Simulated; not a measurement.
`CC[CH](F)[AlH2]` + `O=C[SiH2][SiH3]` → `O=C[SiH2][SiH2][AlH2]` + `CCCF`  (formal exchange of groups at the Al–C bond)

Gas-phase electronic energies from the program, PBE0-D4/def2-TZVP geometries. CBS: MP2 limit from def2 TZ/QZ plus the TZ coupled-cluster correction, frozen cores. Functionals use def2-TZVPP. Each species was taken in one conformer, which may not be the lowest.

```
             level  ΔE (kJ/mol)  difference from CCSD(T)/CBS
            PBE-D4        -57.7                         -8.9
           PBE0-D4        -58.6                         -9.8
           ωB97X-V        -46.3                          2.5
           ωB97M-V        -40.7                          8.1
               PBE        -58.3                         -9.5
    MP2/def2-TZVPP        -46.5                          2.3
     HF/def2-QZVPP        -47.8                          1.0
SCS-MP2/def2-QZVPP        -43.5                          5.3
      HF/CBS(def2)        -47.7                          1.1
     MP2/CBS(def2)        -44.8                          4.0
       CCSD(T)/CBS        -48.8                            0
```

Largest T1 diagnostic among the species: 0.016.

CCSD(T)/CBS has its own doubt, a few kJ/mol and more with outer-core shells, so smaller differences from it don't rank the levels.

Wall-clock times of runs on species here (10 to 13 atoms): PBE-D4/def2-TZVPP single point (4 runs), 1.7 to 3.4 s each; CCSD(T)/def2-TZVPP single point (4 runs), 36 s to 3.7 min each. They ran on 2 to 4 threads of various Arm Neoverse and Intel Xeon processors. The hosts were shared with other jobs. The program was a development build.
